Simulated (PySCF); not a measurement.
Geometry:
```csv
atom,x (Å),y (Å),z (Å)
Al1,0.161,0.233,-1.807
N2,-0.014,-0.020,0.160
C3,0.633,1.126,0.816
C4,-1.451,-0.071,0.473
C5,0.652,-1.284,0.510
H6,0.560,1.042,1.914
H7,0.146,2.050,0.478
H8,1.689,1.157,0.515
H9,-1.920,0.863,0.136
H10,-1.904,-0.907,-0.075
H11,-1.612,-0.201,1.556
H12,0.174,-2.102,-0.045
H13,1.706,-1.226,0.208
H14,0.582,-1.476,1.594
F15,1.824,0.255,-1.988
F16,-0.629,1.693,-2.017
F17,-0.626,-1.132,-2.367
```

Computed data (PySCF): PBE0-D3(BJ)/def2-SVP structure, NMR shieldings at B3LYP/pcSseg-1 (pcSseg-2 on Al)/GIAO. One conformer, fast rotation and ring inversion assumed for equivalent nuclei, gas phase, non-relativistic Hamiltonian.

Chemical shifts δ = σref − σ; ¹³C and ¹H vs TMS; ²⁷Al against [Al(H2O)6]3+; ¹⁵N vs NH3; CFCl3 for ¹⁹F, all at this level.

| atoms | nucleus | count | δ (ppm) |
| --- | --- | --- | --- |
| H6/H7/H8/H9/H10/H11/H12/H13/H14 | ¹H | 9 | 2.54 |
| F15/F16/F17 | ¹⁹F | 3 | ? |
| Al1 | ²⁷Al | 1 | 66.0 |
| N2 | ¹⁵N | 1 | ? |
| C3/C4/C5 | ¹³C | 3 | 46.5 |

Question: Fill in the missing shifts.

Answer: 
- N2: 50.4 ppm, nitrogen bonded to 3 C, Al
- F15/F16/F17: -209.3 ppm, fluorine bonded to Al

Shifts are as computed, not scaled to solution data. Of 1309 compounds with measured shifts, 239 miss one by over three times the rms of a fit or turn the order of signals round; such compounds aren't used in these exercises. Unscaled 19F shifts against computed CFCl3 carry errors that often reach 10 to 50 ppm. Experimental scales use liquid or dissolved standards, which lie at an offset from isolated NH3 (liquid NH3: subtract about 20 ppm).

Cost: the B3LYP/pcSseg-1 Al:pcSseg-2 NMR shielding run behind this (17 atoms in its input) took 48 s of wall time on one thread of Intel Xeon at 2.7 GHz, with a peak memory of 1.1 GiB. The host was shared with other jobs, which can slow a run.
